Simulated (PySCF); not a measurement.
Ranking problems on computed properties.

Each SMILES stands for a single optimised conformer of the isolated species, non-relativistic unless stated. Electronic properties by PySCF.

The conformers computed, where there is a choice (atom-mapped SMILES and torsion angles):
- `[CH3:1][P:2]([CH2:3][CH2:4][PH2:5])[CH:6]1[CH2:7][CH2:8]1`: C1–P2–C3–C4 78°, P2–C3–C4–P5 178°, C1–P2–C6–C7 -164°, H–P5–C4–C3 -46°, H–P5–C4–C3 46°
- `[CH2:1]=[C:2]([F:3])[C:4](=[O:5])[O:6][CH2:7][CH3:8]`: C1–C2–C4–O5 0°, C2–C4–O6–C7 180°, C4–O6–C7–C8 180°
- `[CH3:1][O:2]/[C:3]([CH3:4])=[CH:5]\[C:6](=[O:7])[F:8]`: C1–O2–C3–C4 0°, C3–C5–C6–O7 0°
- `[CH3:1][C:2]([CH3:3])=[P:4][CH2:5][P:6]([CH3:7])[CH3:8]`: C2–P4–C5–P6 -77°, P4–C5–P6–C7 -164°
- `[F:1][Si@@H:2]([SiH2:3][PH2:4])[CH:5]1[CH2:6][CH2:7]1`: F1–Si2–Si3–P4 0°, F1–Si2–C5–C6 171°, H–P4–Si3–Si2 44°, H–P4–Si3–Si2 -49°
- `[CH2:1]=[CH:2][O:3]/[C:4](=[CH:5]/[F:6])[O:7][CH3:8]`: C1–C2–O3–C4 180°, C2–O3–C4–C5 180°, O3–C4–O7–C8 180°
- `[CH3:1][Si@H:2]([SiH2:3][O:4][CH2:5][SiH3:6])[S:7][SiH3:8]`: C1–Si2–Si3–O4 64°, Si2–Si3–O4–C5 177°, Si3–O4–C5–Si6 -118°, C1–Si2–S7–Si8 -167°

The conformers of `C1C[PH+](C2CC2)CCO1`, `O=S1(=O)CCC=C1C(F)(F)F`, `C=CC[PH+]1CCOCC1`, `C=P1(C)CCPCC1` and `CN1C=CN(C)[PH]1=S` aren't listed.

(1) Rank by HOMO–LUMO gap, highest first (PBE0/pcSseg-1 at GFN2-xTB geometries).
A. `C=CC[PH+]1CCOCC1`
B. `C1C[PH+](C2CC2)CCO1`
C. `C=P1(C)CCPCC1`
D. `O=S1(=O)CCC=C1C(F)(F)F`
E. `C1C(C1)P(C)CCP`

(2) By how much do the two ends of that ranking differ?

(3) Rank by lowest singlet excitation, lowest first (TDDFT CAM-B3LYP/def2-SVPD at GFN2-xTB geometries).
A. `S(=O)(C)C`
B. `C=C(F)C(=O)OCC`
C. `CO/C(C)=C\C(=O)F`
D. `N1([PH](=S)N(C=C1)C)C`

(4) Rank by static isotropic polarisability, lowest first (CAM-B3LYP/def2-SVPD at GFN2-xTB geometries).
A. `CN1C=CN(C)[PH]1=S`
B. `FC(/C=C(/C)OC)=O`
C. `C(C(=O)OCC)(=C)F`
D. `CS(C)=O`

(5) Give the two extremes of that set as polarisability volumes in Å³.

(6) Rank by smallest rotational constant, highest first (GFN2-xTB).
A. `C(P(C)C)P=C(C)C`
B. `[Si@@H]([SiH2]P)(F)C1CC1`
C. `CP(CCP)C1CC1`
D. `CS(C)=O`

(7) By how much do the two ends of that ranking differ?

(8) Rank by dipole moment, lowest first (PBE0/pcSseg-1 at GFN2-xTB geometries).
A. `C=CO/C(=C/F)OC`
B. `CP(CCP)C1CC1`
C. `C[Si@H]([SiH2]OC[SiH3])S[SiH3]`
D. `CC(C)=PCP(C)C`

(9) Rank by HOMO energy, highest first (PBE0/pcSseg-1 at GFN2-xTB geometries).
A. `C[Si@H]([SiH2]OC[SiH3])S[SiH3]`
B. `CC(C)=PCP(C)C`
C. `P(C)(C1CC1)CCP`
D. `C=CC[PH+]1CCOCC1`
E. `C=P1(C)CCPCC1`

Answers

(1) B (8.58 eV), A (7.89 eV), E (7.24 eV), D (7.04 eV), C (5.94 eV).

(2) By 2.64 eV, between `C1C[PH+](C2CC2)CCO1` and `C=P1(C)CCPCC1`.

(3) D (4.85 eV), B (5.20 eV), C (5.33 eV), A (6.06 eV).

(4) D (52.3 au), C (69.9 au), B (72.4 au), A (106.6 au).

(5) `CS(C)=O`: 7.75 Å³; `CN1C=CN(C)[PH]1=S`: 15.80 Å³.

(6) D (4.154 GHz), A (0.692 GHz), B (0.594 GHz), C (0.519 GHz).

(7) By 3.635 GHz, between `CS(C)=O` and `CP(CCP)C1CC1`.

(8) D (1.10 D), A (1.70 D), B (1.88 D), C (2.40 D).

(9) E (-5.18 eV), B (-6.41 eV), C (-6.65 eV), A (-6.96 eV), D (-11.77 eV).

Wall times: TDDFT B3LYP/def2-SVPD (17 atoms), 42 s; PBE0/pcSseg-1 NMR shielding (8 runs, 15 to 23 atoms), 20 s to 2.3 min each; TDDFT CAM-B3LYP/def2-SVPD (4 runs, 10 to 17 atoms), 11 s to 2.8 min each. They ran on one thread of various Arm Neoverse and Intel Xeon processors (where recorded). The times give a sense of scale, and aren't a controlled comparison. Some hosts were shared with other jobs.
